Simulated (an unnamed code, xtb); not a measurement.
System: CNO, charge 0, multiplicity 2. SMILES: N#C[O]

Atoms: O1, C2, N3. Bonds: O1-C2, C2-N3.

Optimised bond lengths (Å) and angles (degrees) at several levels: GFN-FF with xtb; GFN2-xTB with xtb; SVWN5/def2-TZVP with the unnamed code; PBE/def2-TZVP with the unnamed code; B3LYP-D3(BJ)/def2-TZVP with the unnamed code; wB97X-V/def2-TZVP with the unnamed code; MP2/def2-TZVP with the unnamed code.

```json
[
 {"coordinate": "O1-C2", "GFN-FF": "1.145", "GFN2-xTB": "1.162", "SVWN5/def2-TZVP": "1.180", "PBE/def2-TZVP": "1.188", "B3LYP-D3(BJ)/def2-TZVP": "(withheld)", "wB97X-V/def2-TZVP": "1.172", "MP2/def2-TZVP": "1.157"},
 {"coordinate": "C2-N3", "GFN-FF": "1.232", "GFN2-xTB": "1.200", "SVWN5/def2-TZVP": "1.222", "PBE/def2-TZVP": "1.233", "B3LYP-D3(BJ)/def2-TZVP": "(withheld)", "wB97X-V/def2-TZVP": "1.224", "MP2/def2-TZVP": "1.246"},
 {"coordinate": "O1-C2-N3", "GFN-FF": "180.0", "GFN2-xTB": "180.0", "SVWN5/def2-TZVP": "180.0", "PBE/def2-TZVP": "180.0", "B3LYP-D3(BJ)/def2-TZVP": "(withheld)", "wB97X-V/def2-TZVP": "180.0", "MP2/def2-TZVP": "180.0"}
]
```

### Question
Some entries are withheld; supply them.

### Answer

- O1-C2, B3LYP-D3(BJ)/def2-TZVP: 1.175
- C2-N3, B3LYP-D3(BJ)/def2-TZVP: 1.222
- O1-C2-N3, B3LYP-D3(BJ)/def2-TZVP: 180.0
